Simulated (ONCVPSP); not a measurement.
At, ONCV: configuration errors across variants

astatine, optimised norm-conserving Vanderbilt (ONCV), made with ONCVPSP 4.0.1 (PBE, scalar-relativistic). Core [Xe], reference 4f14 5d10 6s2 6p5. Waves: 6s: rc 1.80 bohr, ncon 4, nbas 9, qcut 2.8 1/bohr, 2 projectors, debl 3.1 Ha; 6p: rc 2.00 bohr, ncon 5, nbas 8, qcut 4.6 1/bohr, 1 projector; 5d: rc 1.85 bohr, ncon 3, nbas 8, qcut 9 1/bohr, 2 projectors, debl 1.5 Ha; 4f: rc 0.55 bohr, ncon 3, nbas 7, qcut 35.1 1/bohr, 1 projector. Local part: polynomial inside 0.35 bohr (lpopt 2, dvloc0 3 Ha). Core correction: Teter function, fcfact 2.5, rcfact 1.65.

All-electron excitation energies from the reference (eV): (1) 4f14 5d10 6s2 6p4 10.485; (2) 4f14 5d10 6s2 6p3 29.187; (3) 4f14 5d10 6s2 6p2 56.815; (4) 4f14 5d10 6s1 6p5 24.024.

A true bound ghost makes a file unfit for plane-wave use even where its test errors are small: the radial tests pick states by their node count and pass the ghost by.

Errors AE − PS in meV (a dash: test not solved or not reliable):

```tsv
change	(1)	(2)	(3)	(4)	bound ghosts	GHOST(+) flags above zero
base	-2.5	-2.8	-4.4	-3.6	s, p, d	s
core correction Teter function, fcfact 1.4, rcfact 1.65	-2.4	-2.3	-1.5	-2.1	s, p, d	s
core correction Teter function, fcfact 3.4, rcfact 1.65	-2.6	-3.5	-7.3	-4.7	s, p, d	s
core correction Teter function, fcfact 4.7, rcfact 1.65	-2.7	-4.6	-12	-6.2	s, p, d	s
core correction Teter function, fcfact 5.4, rcfact 1.65	-2.8	-5.3	-15	-6.9	s, p, d	s
core correction Teter function, fcfact 6.6, rcfact 1.65	-3.0	-6.5	-20	-8.1	s, p, d	s
```

Task: Give the same row for: core correction Teter function, fcfact 7.2, rcfact 1.65.

Result: -3.0, -7.2, -23, -8.7; bound ghosts: s, p, d; GHOST(+) flags above zero: s.

Cost: 7 timed runs behind this needed 3.5 to 3.8 s of wall time each (median 3.5 s), on one thread (processor not recorded).
